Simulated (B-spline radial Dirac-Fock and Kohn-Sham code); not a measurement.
Auger decay of the L2 hole in Es

System: neutral einsteinium, configuration [Rn] 5f9 6d2 7s2 (an excited configuration).

Input file task.json (cfg lists n, l and occupation; rrms is the nuclear radius in fm):

```json
{"items": [{
  "Z": 99,
  "q": 0,
  "cfg": [[1, 0, 2], [2, 0, 2], [2, 1, 6], [3, 0, 2], [3, 1, 6], [3, 2, 10], [4, 0, 2], [4, 1, 6], [4, 2, 10], [4, 3, 14], [5, 0, 2], [5, 1, 6], [5, 2, 10], [5, 3, 9], [6, 0, 2], [6, 1, 6], [6, 2, 2], [7, 0, 2]],
  "A": 252,
  "rrms": 5.8505,
  "do": ["binding", "quiet", "decay"],
  "holes": ["K", "L1", "L2", "L3", "M1", "M2", "M3", "M4", "M5", "N1", "N2", "N3", "N4", "N5", "N6", "N7"]
}]}
```

Run with: `python xray_run.py task.json out`

These are calculated numbers from a B-spline atomic structure program; the model is one-electron (LDA, Dirac) transition rates at Dirac-Fock energies. Kinetic energies are configuration averages from the vacuum level; the two-hole energies are estimated from single-hole states.

```tsv
transition	kinetic energy (eV)	width (meV)	share (%)
L2-L3M3	68.48	224	3.8
L2-L3M4	694.7	1310	22.4
L2-L3M5	956.9	285	4.9
L2-L3N2	3709.0	268	4.6
L2-L3N4	4376.4	270	4.6
L2-M1M2	12201.1	162	2.8
L2-M2M3	13915.2	364	6.2
L2-M2M5	14803.4	217	3.7
L2-M3M4	15861.0	177	3.0
L2-M4M5	16747.8	482	8.2
```

Coster-Kronig rates are the weakest part of this model and often come out 1.5 to 2.5 times too large. The listed channels hold 64 % of the non-radiative rate. Summed by principal shells, of 5.85 eV in all: LMM 32.8 %, LLM 31.1 %, LMN 14.9 %, LLN 12.0 %, LMO 3.4 %, LLO 2.7 %.
